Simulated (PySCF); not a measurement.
## Dipole polarisabilities along the halogens

Calculated with PySCF 2.14 for the ground configurations, without spin-orbit coupling: coupled response for Hartree-Fock and DFT, finite fields for MP2 and CCSD(T), with F 1s2; Cl [Ne]; Br 3s2 3p6 3d10; I 4s2 4p6 4d10; At 5s2 5p6 5d10 frozen. Mean α in bohr³, C₆ of like pairs in atomic units.

```csv
species,α UHF,α PBE,α PBE0,α MP2,α CCSD(T),α recommended (Schwerdtfeger and Nagle),C₆ UHF,C₆ PBE,C₆ PBE0
"F [He] 2s2 2p5 (aug-cc-pCVTZ-DK, spin-free X2C)",3.115,3.742,3.518,3.422,3.441,3.74 ± 0.08,8.202,10.24,9.514
"Cl [Ne] 3s2 3p5 (aug-cc-pwCVTZ, non-relativistic)",13.95,15.12,14.60,14.36,14.40,14.6 ± 0.1,88.03,97.07,92.99
"Br [Ar] 3d10 4s2 4p5 (aug-cc-pwCVTZ-PP with ECP10MDF, ECP)",20.12,22.21,21.28,20.70,20.79,21 ± 1,162.1,182.5,173.3
"I [Kr] 4d10 5s2 5p5 (aug-cc-pwCVTZ-PP with ECP28MDF, ECP)",31.74,34.26,32.98,32.50,32.59,32.9 ± 1.3,345.3,377.1,360.5
"At [Xe] 4f14 5d10 6s2 6p5 (aug-cc-pwCVTZ-PP with ECP60MDF, ECP)",38.15,41.56,39.87,39.21,39.37,42 ± 4,469.9,518.9,494.4
```

Hartree-Fock lacks correlation. MP2 and CCSD(T) carry the error of the frozen core. All values carry a basis error, and heavy open shells lack spin-orbit coupling.
